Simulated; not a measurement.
A set of 12 reactions (substitution), with CCSD(T)/CBS values in kJ/mol:

```
                                                                                                     reaction     ΔE
                                                            `N#C[CH2][AlH2]` + `BO` → `BO[CH2][AlH2]` + `C#N`  111.6
                       `CC[CH](F)[AlH2]` + `C[NH][Al]([OH])[OH]` → `C[N](C)[Al]([OH])[OH]` + `C[CH](F)[AlH2]`   31.6
                                     `CN[CH2][GeH3]` + `[CH3][GaH][NH2]` → `C[NH][GaH][CH3]` + `N[CH2][GeH3]`   16.3
                                        `CCS[SiH2]C` + `N[SiH]([SiH3])Cl` → `CN[SiH]([SiH3])Cl` + `CCS[SiH3]`   84.0
                                                    `O=C([SiH3])BO` + `O[SiH3]` → `O=C([SiH3])O[SiH3]` + `BO`  -29.5
                                                                       `BC(=O)O` + H₂Te → `O=C(O)[TeH]` + BH₃   29.1
                                                                 `C=Cc1ccccc1` + CH₃SH → `CSc1ccccc1` + `C=C`   18.3
`C[C](C)(C)[Ga]([F])[Cl]` + `[CH3][Nb](=[NH])([F])[Cl]` → `CC(C)(C)[N]=[Nb]([CH3])([F])[Cl]` + `[F][GaH][Cl]`    4.2
                                                 `FC[C@@H](F)[C@H](F)CF` + `OC(F)F` → `FCC(F)OC(F)F` + `FCCF`   32.5
                       `C[SiH2]C=N` + `C[N]=[W]([OH])(=[N]C)[O]C` → `C[N]=[W](=[N]C)([O]C)[O]C` + `N=C[SiH3]`   95.8
                                                                         `CC1C=C1F` + HCl → `FC1=CC1Cl` + CH₄    4.6
                                   `CC(=O)/C=C\O` + `[OH][GeH]([F])[SH]` → `C[O][GeH]([F])[SH]` + `O=C/C=C\O`   86.2
```

Computed with an electronic-structure code on PBE0-D4/def2-TZVP structures; ΔE is electronic, products minus reactants. CCSD(T)/CBS adds triple-zeta CCSD(T) − MP2 to the extrapolated MP2 energy (def2 sets, frozen cores). This one scheme is used for every species. Double bonds are as drawn, so ΔE can hold a change between cis and trans. Functionals use def2-TZVPP. Elements past krypton have def2 core potentials. For Ga, Ge, Nb, Te, W outer-core shells are correlated without core-valence functions, which leaves a few kJ/mol of doubt a bond. Scalar relativity is left out up to krypton. Each species was taken in one conformer, which may not be the lowest.

(1) Give the mean, mean absolute and largest difference (level minus CCSD(T)/CBS, kJ/mol) for: PBE0-D4, ωB97X-V, B2PLYP, PBE, r2SCAN, PBE0, HF/def2-TZVPP, MP2/def2-TZVPP, SCS-MP2/def2-TZVPP, CCSD(T)/def2-TZVPP, HF/def2-QZVPP, MP2/def2-QZVPP, HF/CBS(def2), MP2/CBS(def2). (Best estimate.)

The largest T1 diagnostic in the set is 0.020, for `[CH3][Nb](=[NH])([F])[Cl]` (customary mark 0.02).

CCSD(T)/CBS is a level of theory with its own doubt, and the functionals carry their triple-zeta basis error, so these figures describe this set and don't rank the functionals.

## Answers

(1) The program gave:
```tsv
level	mean	mean absolute	largest
PBE0-D4	-0.6	3.3	9.8
ωB97X-V	-2.7	3.6	-9.4
B2PLYP	-2.9	3.9	-7.3
PBE	-1.4	4.4	-10.6
r2SCAN	-0.9	3.8	-11.1
PBE0	0.3	3.5	10.4
HF/def2-TZVPP	-4.0	8.5	-16.0
MP2/def2-TZVPP	-1.5	4.3	-18.8
SCS-MP2/def2-TZVPP	-3.6	4.1	-17.8
CCSD(T)/def2-TZVPP	-1.5	2.7	-6.4
HF/def2-QZVPP	-4.2	8.7	-16.9
MP2/def2-QZVPP	-0.7	4.7	-15.5
HF/CBS(def2)	-4.2	8.7	-17.0
MP2/CBS(def2)	0.0	5.1	-12.4
```

Wall-clock times of runs on species here (2 to 21 atoms): PBE0-D4/def2-TZVPP single point (47 runs), 0.2 to 15 s each on 2 to 6 threads, plus one NVIDIA H100 GPU for 9 of the runs; CCSD(T)/def2-QZVPP single point (9 runs), 0.95 to 37 s each on 2 to 4 threads, plus one NVIDIA H100 GPU for 2 of the runs; wB97X-V/def2-TZVPP single point (47 runs), 0.6 to 16 s each on 2 to 6 threads, plus one NVIDIA H100 GPU for 9 of the runs; PBE0-D4/def2-TZVP relaxation (47 runs), 0.65 s to 2.4 min each on 2 to 6 threads, plus one NVIDIA H100 GPU for 10 of the runs; CCSD(T)/def2-TZVPP single point (47 runs), 0.25 s to 8.3 min each on 2 to 6 threads, plus one NVIDIA H100 GPU for 11 of the runs; PBE0-D4/def2-TZVP vibrational analysis (34 runs), 1.5 s to 6.6 min each on 2 to 4 threads, plus one NVIDIA H100 GPU for 2 of the runs. They ran on various AMD EPYC, Arm Neoverse and Intel Xeon processors (where recorded). Some hosts and some GPUs were shared, so the times are rough. The program was a development build.
